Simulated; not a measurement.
Reactions of CH6F2O2Si2, SMILES `O[SiH](F)C[SiH](O)F`.

Program: an electronic-structure code. Geometries: PBE0-D4/def2-TZVP. ΔE: electronic, gas phase. CBS: MP2 limit from def2 TZ/QZ plus the TZ coupled-cluster correction, frozen cores. This one scheme is used for every species. Open shells (•) are unrestricted, without spin–orbit coupling. For Ge outer-core shells are correlated without core-valence functions, which leaves a few kJ/mol of doubt a bond. Scalar relativity is left out up to krypton. One conformer a species, not always the lowest.

(1) Order these by ΔE at CCSD(T)/CBS, lowest first. (An estimate is asked.)
A. `O[Si@H](F)C[Si@H](O)F` + NH₃ → `N[SiH](O)F` + `C[SiH](O)F`
B. `O[Si@H](F)C[Si@H](O)F` + H₂O → `O[SiH](O)C[SiH](O)F` + H–F
C. `O[Si@H](F)C[Si@H](O)F` + H₂S → `O[SiH](F)CS` + `O[SiH2]F`
D. `O[Si@H](F)C[Si@H](O)F` → `C[SiH](O)F` + `O[Si]F`
E. `O[Si@H](F)C[Si@H](O)F` + `C[NH][GeH3]` → `C[N]([GeH3])[SiH](O)F` + `C[SiH](O)F`
F. `O[Si@H](F)C[Si@H](O)F` + H₂ → `C[SiH](O)F` + `O[SiH2]F`
G. `O[Si@H](F)C[Si@H](O)F` + `C[SiH](O)O` → `C[Si@H](O)O[Si@@H](O)F` + `C[SiH](O)F`
H. `O[Si@H](F)C[Si@H](O)F` → `[CH2][SiH](O)F`• + `O[SiH]F`•

Largest T1 diagnostic: 0.015, for `O[Si]F`.

Answers

(1) G (-27.7 kcal/mol), E (-14.2 kcal/mol), A (-10.7 kcal/mol), F (+2.8 kcal/mol), B (+8.6 kcal/mol), C (+22.0 kcal/mol), D (+40.0 kcal/mol), H (+103.2 kcal/mol).

Wall-clock times of runs on species here (2 to 14 atoms): PBE0-D4/def2-TZVP relaxation (18 runs), 0.15 s to 1.8 min each on 2 to 4 threads, plus one NVIDIA H100 GPU for 4 of the runs; PBE0-D4/def2-TZVP vibrational analysis (13 runs), 0.15 s to 2.8 min each on 2 to 4 threads. They ran on various AMD EPYC, Arm Neoverse and Intel Xeon processors (where recorded). Some hosts and some GPUs were shared, and the program was a development build.
